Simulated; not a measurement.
CH6BGeNO, SMILES `OC1N[B]1[GeH3]` at its PBE0-D4/def2-TZVP geometry, where that method's forces vanish. Charge 0, multiplicity 1.

| atom | x (Å) | y (Å) | z (Å) |
| --- | --- | --- | --- |
| O1 | 0.8734 | 0.5361 | 2.2535 |
| C2 | 0.5013 | 1.0497 | 1.0114 |
| N3 | 1.2994 | 0.6999 | -0.1408 |
| B4 | 0.0519 | 0.1847 | -0.2124 |
| Ge5 | -1.2122 | -1.0152 | -1.2668 |
| H6 | 0.6703 | -0.4020 | 2.2840 |
| H7 | 0.2680 | 2.1047 | 1.1315 |
| H8 | 2.2417 | 0.8597 | -0.4557 |
| H9 | -0.5712 | -1.5563 | -2.5564 |
| H10 | -1.6349 | -2.2172 | -0.4031 |
| H11 | -2.4877 | -0.2441 | -1.6452 |

Task: For each bond, give half the difference of the two atoms' forces along it (eV/Å; positive pushes the atoms apart) under PBE-D4, r2SCAN-D4, B3LYP-D4, ωB97M-V in def2-TZVPP. (Estimate.)

Result: the program gave:
```tsv
bond	length (Å)	PBE-D4	r2SCAN-D4	B3LYP-D4	ωB97M-V
O1–C2	1.395	0.25	0.26	0.29	0.26
O1–H6	0.960	0.40	0.01	-0.05	-0.12
C2–N3	1.445	0.29	0.24	0.21	0.20
C2–B4	1.565	0.24	0.12	0.04	0.05
C2–H7	1.087	0.01	-0.14	-0.21	-0.22
N3–B4	1.352	0.43	0.25	0.06	0.12
N3–H8	1.006	0.02	-0.12	-0.09	-0.16
B4–Ge5	2.037	-0.35	-0.14	0.02	0.02
Ge5–H9	1.538	0.09	-0.04	0.00	-0.08
Ge5–H10	1.539	0.10	-0.04	-0.01	-0.08
Ge5–H11	1.538	0.10	-0.03	0.00	-0.08
```

B3LYP here is the variant with VWN-RPA as its local correlation; programs differ in this.

Wall-clock times of runs on this molecule (11 atoms): PBE-D4/def2-TZVPP single point, 2.4 s; PBE0-D4/def2-TZVPP single point, 2.8 s; B3LYP-D4/def2-TZVPP single point, 4.4 s; r2SCAN-D4/def2-TZVPP single point, 4.4 s; wB97M-V/def2-TZVPP single point, 11 s; PBE0-D4/def2-TZVP relaxation, 42 s. They ran on 4 threads of Arm Neoverse V2. The hosts were shared, so the times are rough. The program was a development build.
